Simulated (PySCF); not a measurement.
Calculation: PBE-D3(BJ)/def2-TZVP // B3LYP-D3(BJ)/def2-TZVP (PySCF). Gas-phase values, no solvent. 

Reference species (SMILES): `C=C=C=CC` (neutral, multiplicity 1).

- dipole moment: 0.80 D
- HOMO–LUMO gap: 3.55 eV

Changed species: `C1C(C=C1)=C`.

Q: What does the change do to the dipole moment and HOMO–LUMO gap?

A: the dipole moment decreases by 0.29 D, to 0.51 D; the HOMO–LUMO gap rises by 0.56 eV, to 4.11 eV.
